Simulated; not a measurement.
## Ligand exchange: C3H10AlN + MgH(SH) → C3H9AlS + MgH(NH2)

Species: C3H10AlN `C[CH](C)[AlH][NH2]`, singlet; MgH(SH), singlet; C3H9AlS `C[CH](C)[AlH][SH]`, singlet; MgH(NH2), singlet. The partners trade NH2 for SH: Al–NH2 and Mg–SH bonds give way to Al–SH and Mg–NH2.

Shapes, held fixed at every level: PBE0-D4/def2-TZVP. Flexible molecules stand in one conformer, not always the lowest. Programs: an electronic-structure code. The zero-point and thermal change to 298 K, harmonic and unscaled (PBE0-D4/def2-TZVP), is -1.4 kJ/mol.

| level | kind | ΔH(298 K) (kJ/mol) | less CCSD(T)/def2-TZVPP |
| --- | --- | --- | --- |
| SPW92/def2-TZVPP | LDA | +47.7 | -1.2 |
| BHLYP-D4/def2-TZVPP | global hybrid | +53.8 | +4.9 |
| wB97M-V/def2-TZVPP | range-separated hybrid | +50.2 | +1.3 |
| B2PLYP/def2-TZVPP | double hybrid | +51.0 | +2.1 |
| MP2/def2-SVP | perturbation theory | +51.6 | +2.7 |
| CCSD/def2-SVP | coupled cluster or CI | +54.2 | +5.3 |
| CCSD/def2-TZVPP | coupled cluster or CI | +50.8 | +1.9 |
| CCSD(T)/def2-TZVPP | coupled cluster or CI | +48.9 | 0.0 |

The highest level, CCSD(T)/def2-TZVPP, gives ΔH(298 K) = +48.9 kJ/mol; the levels span +47.7 to +54.2. The column of differences is taken from that level and isn't an error. No measured value is set beside it here. Correlated rows may include outer-core shells of Mg, which these sets cover unevenly.

Run times: 28 timed runs behind this (inputs of 4 to 15 atoms) took 0.35 s to 15 min of wall time each (median 6 s), on 2 to 4 threads of AMD EPYC 7R13 or Arm Neoverse V1 (where recorded), plus one NVIDIA H100 GPU for 6 of the runs. Some hosts and some GPUs were shared, and the program was a development build.
